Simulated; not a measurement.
A set of 12 reactions (atomization), with CCSD(T)/CBS values in kJ/mol:

```json
{"reaction": "`C[O][SnH2][CH]=N` → 2 C• + 7 H• + N• + O• + Sn•", "ΔE": "4135.4"}
{"reaction": "`[SiH3]/N=C/Cl` → C• + Cl• + 4 H• + N• + Si•", "ΔE": "2693.2"}
{"reaction": "`F/C=C(\\Cl)BS` → B• + 2 C• + Cl• + F• + 3 H• + S•", "ΔE": "3424.7"}
{"reaction": "`C[O][SnH]([F])[O][SiH3]` → C• + F• + 7 H• + 2 O• + Si• + Sn•", "ΔE": "4494.5"}
{"reaction": "`[O]I`• → I• + O•", "ΔE": "246.4"}
{"reaction": "`C[S][Mg][F]` → C• + F• + 3 H• + Mg (atom) + S•", "ΔE": "2371.9"}
{"reaction": "`C[B-]([PH3+])(Cl)Cl` → B• + C• + 2 Cl• + 6 H• + P•", "ΔE": "3634.9"}
{"reaction": "`F[SiH](F)/C=C\\[SiH3]` → 2 C• + 2 F• + 6 H• + 2 Si•", "ΔE": "4628.8"}
{"reaction": "`[PH3+][InH3-]` → 6 H• + In• + P•", "ΔE": "1802.1"}
{"reaction": "`C=N[SiH](F)F` → C• + 2 F• + 3 H• + N• + Si•", "ΔE": "3282.0"}
{"reaction": "`I[SiH](I)I` → H• + 3 I• + Si•", "ΔE": "1208.6"}
{"reaction": "`C=C1C=C[SiH2]1` → 4 C• + 6 H• + Si•", "ΔE": "4515.3"}
```

Calculated with an electronic-structure code (gas phase, PBE0-D4/def2-TZVP geometries, no zero-point term in ΔE). CCSD(T)/CBS is the MP2 limit (def2-TZVPP, def2-QZVPP) plus CCSD(T) − MP2 in def2-TZVPP, frozen cores. This one scheme is used for every species, atoms too. Double bonds are as drawn, so ΔE can hold a change between cis and trans. Functionals use def2-TZVPP. B3LYP here is the variant with VWN-RPA as its local correlation; programs differ in this. No spin–orbit coupling; open shells (•) take unrestricted orbitals. Spin–orbit coupling would lower the free atoms: a little for B, C, Cl, F, O, S, Si; strongly for I, In, Sn. def2 core potentials past Kr. Bonds to I, In, Mg, Sn are less sure, by a few kJ/mol each and by 10 to 20 or more in all where they break to atoms, as the def2 sets lack core-valence functions. One conformer a species, not always the lowest.

(1) Give the mean, mean absolute and largest difference (level minus CCSD(T)/CBS, kJ/mol) for: PBE0-D4, B3LYP-D4, ωB97X-V, ωB97M-V, B2PLYP, PBE, B3LYP, HF/def2-TZVPP, MP2/def2-TZVPP, SCS-MP2/def2-TZVPP, CCSD/def2-TZVPP, SCS-MP2/def2-QZVPP, MP2/CBS(def2), CCSD/CBS(def2). (Best estimate.)

The largest T1 diagnostic in the set is 0.043, for `[O]I`• (customary mark 0.045).

CCSD(T)/CBS is a level of theory with its own doubt, and the functionals carry their triple-zeta basis error, so these figures describe this set and don't rank the functionals.

Answers

(1) Computed: 
```csv
level,mean,mean absolute,largest
PBE0-D4,-12.7,39.0,-108.1
B3LYP-D4,-13.6,22.1,-66.8
ωB97X-V,4.9,15.9,34.3
ωB97M-V,-2.3,23.3,-56.5
B2PLYP,-47.6,47.6,-102.8
PBE,30.2,53.1,140.4
B3LYP,-47.2,47.2,-114.0
HF/def2-TZVPP,-869.0,869.0,-1337.1
MP2/def2-TZVPP,-42.5,46.1,-117.7
SCS-MP2/def2-TZVPP,-59.6,59.6,-92.5
CCSD/def2-TZVPP,-146.2,146.2,-216.1
SCS-MP2/def2-QZVPP,2.4,16.9,-38.0
MP2/CBS(def2),51.1,66.0,116.0
CCSD/CBS(def2),-52.7,52.7,-76.2
```

Wall-clock times of runs on species here (2 to 13 atoms): PBE0-D4/def2-TZVPP single point (12 runs), 1.2 to 7.5 s each on 2 to 4 threads, plus one NVIDIA H100 GPU for 2 of the runs; wB97X-V/def2-TZVPP single point (12 runs), 2.7 to 15 s each on 2 to 4 threads, plus one NVIDIA H100 GPU for 2 of the runs; wB97M-V/def2-TZVPP single point (12 runs), 3.6 to 21 s each on 2 to 4 threads, plus one NVIDIA H100 GPU for 2 of the runs; MP2/def2-QZVPP single point (11 runs), 3.5 to 56 s each on 2 to 4 threads, plus one NVIDIA H100 GPU for 2 of the runs; CCSD(T)/def2-QZVPP single point, 44 s on one NVIDIA H100 GPU, with 2 threads; PBE0-D4/def2-TZVP vibrational analysis (8 runs), 14 s to 3.8 min each on 2 to 4 threads. They ran on various AMD EPYC, Arm Neoverse and Intel Xeon processors (where recorded). Some hosts and some GPUs were shared with other jobs. The program was a development build.
